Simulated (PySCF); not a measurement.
Below is a simulated gas-phase C 1s photoelectron spectrum of `F/C=C1/C[C@@H]1B(F)F`.

Every computed line was given a Gaussian of 0.5 eV full width at half maximum and an area set by the number of equivalent atoms; the highest printed point is 100. Computed, not measured: delta-SCF UKS SCAN, pcX-2 on the ionised atom, pcseg-1 elsewhere, spin-free X2C in PySCF.

(binding energy (eV), intensity): (290.3, 0), (290.4, 1), (290.5, 3), (290.6, 8), (290.7, 21), (290.8, 42), (290.9, 68), (291.0, 91), (291.1, 100), (291.2, 94), (291.3, 80), (291.4, 69), (291.5, 62), (291.6, 56), (291.7, 45), (291.8, 31), (291.9, 17), (292.0, 7), (292.1, 3), (292.2, 1), (292.3, 1), (292.4, 3), (292.5, 8), (292.6, 18), (292.7, 31), (292.8, 44), (292.9, 50), (293.0, 45), (293.1, 33), (293.2, 19), (293.3, 9), (293.4, 3), (293.5, 1), (293.6, 0)

Problem. Count the maxima, the lines and the sites behind this envelope.

Solution. The curve has 2 maxima (at 291.1 and 292.9 eV). Under it lie 4 lines from 4 inequivalent carbon sites. At this width some lines have no maximum of their own.

Problem. Decompose the envelope and assign each component. Numbering: `[F:1]/[CH:2]=[C:3]1/[CH2:4][C@@H:5]1[B:6]([F:7])[F:8]`.

Solution. 
| position (eV) | relative area | line | atoms | environment |
| --- | --- | --- | --- | --- |
| 291.03 | 1 | C 1s | C3 | fully substituted alkene carbon |
| 291.14 | 1 | C 1s | C5 | sp3 carbon bound to boron |
| 291.59 | 1 | C 1s | C4 | allylic carbon |
| 292.91 | 1 | C 1s | C2 | vinylic C–F carbon |

Problem. What are the centre and the root-mean-square width of the whole band?

Solution. The area-weighted mean of the lines is 291.67 eV. Their own spread about it is 0.75 eV (rms) and each Gaussian has σ = 0.5/2.355 = 0.21 eV; the variances add, which gives 0.78 eV.

The listed C 1s values span 1.88 eV, from C3 (bonded to C (double bond) and 2 C) to C2 (bonded to F, C (double bond) and H). Summing the Pauling electronegativity differences to the bonded atoms, each weighted by its formal bond order, gives 0.00 for the lowest site and +1.08 for the highest; no listed site has a larger sum than the highest. The smallest sum, -0.86, belongs to C5, 0.11 eV above the lowest.

The curve has no shake-up lines and no vibrational structure. Geometry: PBE0-D3(BJ)/def2-SVP, one conformer, isolated molecule.

Conformer computed: `[F:1]/[CH:2]=[C:3]1/[CH2:4][C@@H:5]1[B:6]([F:7])[F:8]`: C4–C5–B6–F7 -27°.

The PySCF run behind this (12 atoms in its input) took 84 s of wall time on one thread (processor not recorded).
